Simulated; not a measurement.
Cr(CO)6 (CrC6O6). Charge 0, multiplicity 1. Geometry PBE-D4/def2-SVP.

```xyz
13

Cr   -0.0017   -0.0001    0.0009
C    -0.5454   -0.4731    1.7522
O    -0.8753   -0.7608    2.8237
C     0.5446    0.4719   -1.7494
O     0.8800    0.7584   -2.8196
C    -0.2845   -1.7830   -0.5713
O    -0.4546   -2.8723   -0.9235
C     0.2835    1.7831    0.5704
O     0.4593    2.8731    0.9178
C     1.7893   -0.4266    0.4426
O     2.8849   -0.6863    0.7112
C    -1.7928    0.4272   -0.4418
O    -2.8872    0.6886   -0.7131
```

The restricted singlet is unstable towards broken spin symmetry in Hartree–Fock (as tested in another run); at HF/def2-TZVP, PBE-D4/def2-TZVP, r2SCANh-D4/def2-TZVP, PBE0-D4/def2-SVP and others this wasn't settled.

Question: Estimate the orbital energies around the gap (eV) with HF/def2-TZVP, PBE-D4/def2-TZVP, r2SCANh-D4/def2-TZVP, PBE0-D4/def2-SVP, PBE0-D4/def2-TZVP.

Answer: 
```tsv
orbital	HF/def2-TZVP	PBE-D4/def2-TZVP	r2SCANh-D4/def2-TZVP	PBE0-D4/def2-SVP	PBE0-D4/def2-TZVP
HOMO−13	-17.41	-11.47	-12.55	-13.17	-13.23
HOMO−12	-17.41	-11.47	-12.55	-13.17	-13.23
HOMO−11	-17.41	-11.47	-12.55	-13.17	-13.23
HOMO−10	-17.20	-11.29	-12.37	-12.97	-13.03
HOMO−9	-17.20	-11.29	-12.37	-12.97	-13.03
HOMO−8	-17.20	-11.28	-12.35	-12.97	-13.03
HOMO−7	-17.05	-11.28	-12.34	-12.83	-12.98
HOMO−6	-17.05	-11.28	-12.34	-12.83	-12.98
HOMO−5	-16.33	-10.21	-11.32	-11.78	-11.94
HOMO−4	-16.33	-10.21	-11.32	-11.78	-11.94
HOMO−3	-16.33	-10.21	-11.32	-11.78	-11.94
HOMO−2	-9.95	-6.58	-7.16	-7.48	-7.60
HOMO−1	-9.95	-6.58	-7.16	-7.48	-7.60
HOMO	-9.95	-6.58	-7.16	-7.48	-7.60
LUMO	1.90	-2.57	-2.09	-1.44	-1.62
LUMO+1	2.24	-2.57	-2.08	-1.44	-1.61
LUMO+2	2.25	-2.57	-2.08	-1.44	-1.61
LUMO+3	2.25	-2.16	-1.59	-0.90	-1.09
LUMO+4	3.26	-2.16	-1.59	-0.90	-1.09
LUMO+5	3.26	-2.16	-1.58	-0.90	-1.09
```

Cost: 5 timed runs behind this (inputs of 13 atoms) took 6 to 32 s of wall time each (median 18 s), on 4 threads of Intel Xeon Platinum 8259CL. Among them: PBE0-D4/def2-SVP single point, 6 s; PBE-D4/def2-TZVP single point, 11 s; PBE0-D4/def2-TZVP single point, 18 s; r2SCANh-D4/def2-TZVP single point, 32 s. Launch command: `dft run in.yaml --threads 4 --pin off --events-out ev --progress --plain --max-ram 9574MiB`. This isn't a like-for-like benchmark. The hosts were shared with other jobs. The program was a development build.
